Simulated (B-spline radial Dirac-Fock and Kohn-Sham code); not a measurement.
# EELS cross sections of the Md M5 edge

System: the Md atom, configuration [Rn] 5f13 7s2. These are calculated numbers from a radial finite-basis atomic code; the model is the first Born approximation with generalised oscillator strengths from a Dirac-Hartree-Slater potential (longitudinal and transverse terms; continuum final states only, so no white lines or fine structure). The edge is taken at 4616.0 eV (orbital energy of the model).

Input of the calculation (task.json; shells as n, l, electrons):

```json
{"items": [{
  "Z": 101,
  "q": 0,
  "cfg": [[1, 0, 2], [2, 0, 2], [2, 1, 6], [3, 0, 2], [3, 1, 6], [3, 2, 10], [4, 0, 2], [4, 1, 6], [4, 2, 10], [4, 3, 14], [5, 0, 2], [5, 1, 6], [5, 2, 10], [5, 3, 13], [6, 0, 2], [6, 1, 6], [7, 0, 2]],
  "A": 258,
  "rrms": 5.8921,
  "do": "eels",
  "beams": [[60, 5], [60, 10], [60, 20], [80, 20], [100, 5], [100, 10], [100, 50], [100, 100], [120, 100], [200, 5], [200, 10], [200, 100], [300, 10], [300, 20]]
}]}
```

Run with: `python xray2_run.py task.json out`

Edge shape dσ/dE in barn per eV:

```
E − edge (eV)  60 kV, 10 mrad  120 kV, 100 mrad  200 kV, 5 mrad
            1         0.00231             0.106         0.00208
            3         0.00391             0.144         0.00378
            6         0.00703             0.231         0.00702
           10          0.0118             0.370          0.0119
           15          0.0173             0.533          0.0176
           20          0.0211             0.646          0.0215
           30          0.0244             0.747          0.0249
           40          0.0256             0.784          0.0261
           50          0.0262             0.804          0.0267
           65          0.0263             0.813          0.0268
           80          0.0259             0.806          0.0264
          100          0.0253             0.796          0.0258
          125          0.0247             0.785          0.0251
          150          0.0240             0.772          0.0244
          200          0.0226             0.744          0.0230
          250          0.0214             0.716          0.0216
          300          0.0202             0.690          0.0204
```

For the first setting the maximum lies 65 eV above the edge, a delayed edge: the centrifugal barrier keeps slow electrons of high angular momentum away from the core. The intensity 300 eV above the edge is 77 % of the maximum.
